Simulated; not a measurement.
Values are calculated unless marked as measured or tabulated.
Fr I, configuration [Rn] 7s1.

Code: a radial shooting solver on a logarithmic mesh with Libxc functionals. Model: scalar-relativistic Kohn-Sham, PBEsol, spin-polarised, spherical densities, finite nucleus; open shells are filled with parallel spins first (spin-orbit coupling, left out, can overturn this in heavy ions); Fermi nuclear charge, rms radius 5.6951 fm.

Energy parts (eV):
part                       energy
total                  -659664.93
kinetic                 758719.60
electron-nucleus      -1656557.07
Hartree                 249645.03
exchange-correlation    -11472.49

Orbitals (lengths in bohr, moments of r in powers of bohr; r(max) is where P^2 peaks):
orbital	occ.	eigenvalue (eV)	r(max)	<r>
1s up	1	-101275.2	0.008958	0.01481
1s down	1	-101275.2	0.008958	0.01481
2s up	1	-18529.69	0.05255	0.06224
2s down	1	-18529.69	0.05255	0.06224
2p up	3	-15673.53	0.04427	0.05720
2p down	3	-15673.53	0.04427	0.05720
3s up	1	-4570.754	0.1484	0.1605
3s down	1	-4570.752	0.1484	0.1605
3p up	3	-3765.366	0.1497	0.1635
3p down	3	-3765.364	0.1497	0.1635
3d up	5	-3003.669	0.1221	0.1484
3d down	5	-3003.667	0.1221	0.1484
4s up	1	-1105.332	0.3317	0.3503
4s down	1	-1105.330	0.3317	0.3503
4p up	3	-841.5676	0.3520	0.3752
4p down	3	-841.5648	0.3520	0.3752
4d up	5	-555.1696	0.3562	0.3915
4d down	5	-555.1663	0.3562	0.3915
4f up	7	-244.2008	0.3141	0.3972
4f down	7	-244.1974	0.3141	0.3972
5s up	1	-221.4810	0.7039	0.7499
5s down	1	-221.4753	0.7039	0.7499
5p up	3	-143.4666	0.7825	0.8475
5p down	3	-143.4586	0.7825	0.8475
5d up	5	-57.5750	0.9074	1.034
5d down	5	-57.5612	0.9073	1.034
6s up	1	-28.4452	1.578	1.763
6s down	1	-28.4182	1.579	1.761
6p up	3	-12.2360	1.938	2.267
6p down	3	-12.1391	1.935	2.250
7s up	1	-2.3840	4.602	5.391

The highest occupied level is 7s up at -2.384 eV. The electron density at the nucleus is 4.453e+06 e/bohr^3 (large components only). Summed over all electrons, <r^2> = 99.20 bohr^2, which gives a Langevin (diamagnetic) susceptibility term of -78.6 x 10^-6 cm^3/mol. The density falls to 0.001 e/bohr^3 at r = 4.93 bohr. For comparison, the ionisation energy in NIST's Atomic Spectra Database is 4.073 eV (measured). In exact Kohn-Sham theory the highest level is minus the ionisation energy, but local and semilocal functionals leave it too shallow, through self-interaction and a potential that decays too fast; potentials with the right tail come closer. The spin density at the nucleus is 53.23 e/bohr^3 (1s 0.18, 2s 0.04, 3s 0.01, 4s -0.01, 5s -0.05, 6s -0.89, 7s 53.96). Spin moment in Bohr magnetons: 1.

The calculation behind this needed 0.4 s of wall time on one thread (processor not recorded).
